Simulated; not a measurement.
The gradient vanishes at this geometry of [PbH5]−.

```xyz
6

Pb     0.0000     0.0000    -0.0274
H      0.0000     0.0000     1.7908
H      1.8784     0.0000    -0.4408
H      0.0000     1.8784    -0.4408
H     -1.8784     0.0000    -0.4408
H      0.0000    -1.8784    -0.4408
```
Charge -1, spin multiplicity 1.

Q: Is this stationary point a minimum or a saddle point for PBE/def2-TZVPD with def2 ECPs, restricted? Give the evidence from the Hessian.

A: First-order saddle, 285i cm⁻¹. Modes (cm⁻¹): 285i, 578, 614, 614, 721, 721 (the lowest ones). The lowest imaginary mode moves mainly H4, H3, H6, H5. Stepping along it and relaxing lowers the energy by 7.09 kJ/mol: the bonds are kept, in a shape that is trigonal bipyramidal (that point against this one: H–Pb 1.85/1.97 against 1.82/1.92 Å; sorted bond angles differing by up to 35°), and the point group is then D3h (minimum). Spin–orbit coupling is left out, which matters for heavy atoms.
